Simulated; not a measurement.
Values are calculated unless marked as measured or tabulated.
Cr+, configuration [Ar] 3d4 4p1 (not the ground configuration). Code: a radial shooting solver on a logarithmic mesh with Libxc functionals. Model: non-relativistic Kohn-Sham, TPSS, spin-polarised, spherical densities, point nucleus; open shells are filled with parallel spins first; meta-GGA in the generalised Kohn-Sham scheme.

Normalised radial functions P(r) = r R(r), r in bohr:

r,2p down,3p up,4p up
0.009433,0.0333,0.0121,0.0032
0.01081,0.0430,0.0156,0.0041
0.01238,0.0554,0.0201,0.0052
0.0143,0.0723,0.0262,0.0068
0.01638,0.0926,0.0336,0.0088
0.01877,0.1181,0.0429,0.0112
0.0215,0.1502,0.0545,0.0142
0.02464,0.1901,0.0689,0.0180
0.02823,0.2393,0.0867,0.0226
0.03234,0.2995,0.1083,0.0282
0.03705,0.3724,0.1345,0.0351
0.04245,0.4596,0.1657,0.0432
0.04902,0.5688,0.2045,0.0533
0.05616,0.6887,0.2467,0.0643
0.06434,0.8247,0.2941,0.0765
0.07372,0.9754,0.3455,0.0899
0.08446,1.1375,0.3994,0.1038
0.09676,1.3059,0.4528,0.1175
0.1109,1.4731,0.5019,0.1300
0.127,1.6291,0.5415,0.1399
0.1455,1.7617,0.5650,0.1454
0.168,1.8619,0.5643,0.1443
0.1925,1.9048,0.5314,0.1346
0.2206,1.8870,0.4607,0.1148
0.2527,1.8040,0.3480,0.0837
0.2895,1.6576,0.1927,0.0415
0.3317,1.4563,-0.0010,-0.0106
0.38,1.2163,-0.2231,-0.0693
0.4354,0.9595,-0.4574,-0.1295
0.4988,0.7109,-0.6840,-0.1847
0.5761,0.4794,-0.8896,-0.2291
0.66,0.3045,-1.0281,-0.2497
0.7562,0.1771,-1.0967,-0.2433
0.8663,0.0936,-1.0892,-0.2067
0.9925,0.0444,-1.0124,-0.1406
1.137,0.0185,-0.8835,-0.0491
1.303,0.0067,-0.7236,0.0613
1.493,0.0020,-0.5547,0.1818
1.71,0.0005,-0.3959,0.3021
1.975,0.0001,-0.2548,0.4173
2.263,0.0000,-0.1541,0.5045
2.592,0.0000,-0.0851,0.5628
2.97,0.0000,-0.0425,0.5859
3.402,0.0000,-0.0189,0.5699
3.898,0.0000,-0.0074,0.5158
4.466,0.0000,-0.0024,0.4317
5.117,0.0000,-0.0007,0.3341
5.862,0.0000,-0.0002,0.2394
6.77,0.0000,0.0000,0.1530
7.756,0.0000,0.0000,0.0899
8.886,0.0000,0.0000,0.0466
10.18,0.0000,0.0000,0.0210
11.66,0.0000,0.0000,0.0081

2p down: eigenvalue -572.19 eV, 0 radial nodes, <r> = 0.261 bohr, 90 % of the charge inside 0.427 bohr. 3p up: eigenvalue -59.973 eV, 1 radial node at r = 0.331 bohr, <r> = 0.959 bohr, 90 % of the charge inside 1.48 bohr. 4p up: eigenvalue -7.990 eV, 2 radial nodes at r = 0.323, 1.21 bohr, <r> = 3.53 bohr, 90 % of the charge inside 5.28 bohr.

Time and hardware: the calculation behind this took 0.18 s (wall time) on one thread (processor not recorded).
